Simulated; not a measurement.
Results of a calculation; reference values are marked as such.
Ionisation ladder of einsteinium, from Es88+ to Es98+. Each ion is in the ground configuration listed by NIST, and IE = E(next ion) - E(this ion), with E = 0 for the bare nucleus. Code: a radial shooting solver on a logarithmic mesh with Libxc functionals. Model: scalar-relativistic Kohn-Sham, LDA (Slater exchange, VWN5 correlation), spin-polarised, spherical densities, finite nucleus; open shells are filled with parallel spins first (spin-orbit coupling, left out, can overturn this in heavy ions); Fermi nuclear charge, rms radius 5.85 fm (estimated from 0.836 A^(1/3) + 0.57 fm).

[
 {"species": "Es88+", "configuration": "[Ne] 3s1", "E (hartree)": "-22028.0566", "IE, Delta-SCF (eV)": "14708.7", "-e(HOMO) (eV)": "14632.5", "HOMO": "3s up", "IE, NIST (eV)": "14700", "kind": "theory", "error (eV)": "+8.7"},
 {"species": "Es89+", "configuration": "[Ne]", "E (hartree)": "-21487.5233", "IE, Delta-SCF (eV)": "31082", "-e(HOMO) (eV)": "30864", "HOMO": "2p", "IE, NIST (eV)": "29700", "kind": "theory", "error (eV)": "+1381.8"},
 {"species": "Es90+", "configuration": "[He] 2s2 2p5", "E (hartree)": "-20345.2891", "IE, Delta-SCF (eV)": "31554", "-e(HOMO) (eV)": "31337", "HOMO": "2p down", "IE, NIST (eV)": "30100", "kind": "theory", "error (eV)": "+1453.9"},
 {"species": "Es91+", "configuration": "[He] 2s2 2p4", "E (hartree)": "-19185.7044", "IE, Delta-SCF (eV)": "32017", "-e(HOMO) (eV)": "31805", "HOMO": "2p down", "IE, NIST (eV)": "30700", "kind": "theory", "error (eV)": "+1316.7"},
 {"species": "Es92+", "configuration": "[He] 2s2 2p3", "E (hartree)": "-18009.1119", "IE, Delta-SCF (eV)": "32639", "-e(HOMO) (eV)": "32412", "HOMO": "2p up", "IE, NIST (eV)": "31100", "kind": "theory", "error (eV)": "+1539.4"},
 {"species": "Es93+", "configuration": "[He] 2s2 2p2", "E (hartree)": "-16809.6350", "IE, Delta-SCF (eV)": "33122", "-e(HOMO) (eV)": "32896", "HOMO": "2p up", "IE, NIST (eV)": "37400", "kind": "theory", "error (eV)": "-4277.6"},
 {"species": "Es94+", "configuration": "[He] 2s2 2p1", "E (hartree)": "-15592.4085", "IE, Delta-SCF (eV)": "33596", "-e(HOMO) (eV)": "33375", "HOMO": "2p up", "IE, NIST (eV)": "38100", "kind": "theory", "error (eV)": "-4504.2"},
 {"species": "Es95+", "configuration": "[He] 2s2", "E (hartree)": "-14357.7871", "IE, Delta-SCF (eV)": "39041", "-e(HOMO) (eV)": "38855", "HOMO": "2s", "IE, NIST (eV)": "38900", "kind": "theory", "error (eV)": "+140.6"},
 {"species": "Es96+", "configuration": "[He] 2s1", "E (hartree)": "-12923.0718", "IE, Delta-SCF (eV)": "39548", "-e(HOMO) (eV)": "39357", "HOMO": "2s up", "IE, NIST (eV)": "39451", "kind": "theory", "error (eV)": "+97.0"},
 {"species": "Es97+", "configuration": "[He]", "E (hartree)": "-11469.6961", "IE, Delta-SCF (eV)": "154971", "-e(HOMO) (eV)": "154204", "HOMO": "1s", "IE, NIST (eV)": "154344", "kind": "theory", "error (eV)": "+626.7"},
 {"species": "Es98+", "configuration": "1s1", "E (hartree)": "-5774.6278", "IE, Delta-SCF (eV)": "157136", "-e(HOMO) (eV)": "156364", "HOMO": "1s up", "IE, NIST (eV)": "156927", "kind": "theory", "error (eV)": "+208.6"}
]

Reference values: NIST Atomic Spectra Database (exp. = measured, semi-emp. = semi-empirical, theory = theoretical value adopted there). Errors are taken from the NIST values before rounding. The ionisation energy per charge of the ion left behind rises most, in proportion, at Es97+ ([He]), from 407.72 to 1581.3 eV. Open shells are spherical and high-spin; term and fine-structure splittings are not resolved. Spin-orbit splitting is averaged out at the scalar-relativistic level.

Cost: 11 timed runs behind this took 0.04 to 0.11 s of wall time each (median 0.07 s), on one thread (processor not recorded).
